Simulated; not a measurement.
Ideal-gas functions of `[SiH3][Sb]([Cl])[Cl]` at 600 K and 1 bar, from a frequency run at PBE0-D4/def2-TZVP.

Molar mass 223.78 g/mol, point group Cs (symmetry number 1), electronic degeneracy 1, moments of inertia 307.579, 325.873, 442.755 u Å². Harmonic wavenumbers (cm⁻¹, unscaled): 79, 101, 115, 126, 300, 352, 365, 478, 482, 838, 925, 930, 2217, 2236, 2257.

Use S(trans) = R[1.5 ln M + 2.5 ln T − 1.1517]; rotational temperatures θ = 24.2544 K / I; S(rot) = R[ln(√π/σ · √(T³/θAθBθC)) + 1.5]; for each mode x = 1.438777 ν̃/T, S = R[x/(eˣ − 1) − ln(1 − e⁻ˣ)] and H = RT x/(eˣ − 1); 1 cm⁻¹ = 0.0119627 kJ/mol; R = 8.31446 J/(mol·K).

**Question.** By hand: the entropy, in J/(mol·K).

**Answer.** Translation 190.9. Rotation: θ = 0.0789, 0.0744, 0.0548 K, giving 130.4. Vibration, mode by mode: 22.16, 20.12, 19.05, 18.30, 11.23, 9.97, 9.68, 7.62, 7.56, 3.78, 3.21, 3.18, 0.26, 0.25, 0.24, in all 136.6. Electronic 0.0. Sum 457.9 J/(mol·K).

**Question.** By hand: H − E and G − E in kJ/mol, counted from the electronic energy.

**Answer.** Zero-point energy ½ × 11801 × 0.0119627 = 70.6; thermal vibration 37.2; translation, rotation and pV give 4 RT = 20.0. H − E = 127.8 kJ/mol, and G − E = 127.8 − 600 × 457.9/1000 = -146.9 kJ/mol.

Vibration gives 30 % of the entropy, 79.6 J/(mol·K) of it from the modes under 150 cm⁻¹: soft modes count most, and the harmonic formula is weakest for them.

Wall times of runs on this molecule (7 atoms): PBE0-D4/def2-TZVP relaxation, 76 s; PBE0-D4/def2-TZVP vibrational analysis, 7 min. They ran on 2 threads (processor not recorded). The program was a development build.
